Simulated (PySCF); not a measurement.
Compound: C5H3BBrF.
Structure used (GFN2-xTB), in Å, numbered top down from 1:
```xyz
11
C5H3BBrF angstrom
C     -2.7132   -0.7682    1.1933
C     -1.9604   -0.1460    0.5012
C     -1.0472    0.6364   -0.2929
Br    -1.2704    2.5989    0.1720
C      0.3184    0.2472   -0.0685
C      1.4684   -0.0494    0.1544
B      2.9055   -0.4336    0.4203
F      3.2664   -1.6919    0.3010
H     -3.3821   -1.3278    1.7760
H     -1.3039    0.5893   -1.3559
H      3.7239    0.3477    0.7320
```

The closed-shell ground state was solved at several levels (PySCF, density fitting, gas phase). The calculation is non-relativistic and has no spin–orbit coupling, an omission that weighs most on bromine.

| level | basis functions | total energy (Eh) | HOMO (eV) | LUMO (eV) | gap (eV) | dipole (D) |
| --- | --- | --- | --- | --- | --- | --- |
| wB97X-D/def2-SVPD | 208 | -2890.5073 | -10.02 | -0.47 | 9.55 | 1.30 |
| PBE0/pcSseg-1 | 175 | -2890.1229 | -8.12 | -2.14 | 5.98 | 1.35 |

(1) Estimate the row for B3LYP/pcJ-1 (pcSseg-1 on Br), a basis of 260 functions; the other rows only guide the guess.

(2) Over all these levels, which gives the widest orbital gap and which the narrowest?

(3) How far do the dipole and the HOMO energy spread over the levels?

Results:

(1) Total energy -2890.8748 Eh, HOMO -7.81 eV, LUMO -2.30 eV, gap 5.51 eV, dipole 1.36 D.

(2) wB97X-D/def2-SVPD (range-separated hybrid) has the widest, 9.55 eV, and B3LYP/pcJ-1 (pcSseg-1 on Br) (global hybrid, 20 % exact exchange) the narrowest, 5.51 eV. Functional and basis both differ between the two, so the spread mixes both effects.

(3) The dipole runs from 1.30 to 1.36 D (mean 1.34 D) and the HOMO from -10.02 to -7.81 eV.

The pairwise dispersion term of wB97X-D wasn't added to the energies; at a given geometry it leaves orbitals and properties as they are.

Run times: 3 timed runs behind this (inputs of 11 atoms) needed 42 s to 2.1 min of wall time each, on one thread of Arm Neoverse N1. Among them: PBE0/pcSseg-1 NMR shielding, 42 s; TDDFT wB97X-D/def2-SVPD, 79 s. The times give a sense of scale, and aren't a controlled comparison. The hosts were shared with other jobs, which can slow a run.
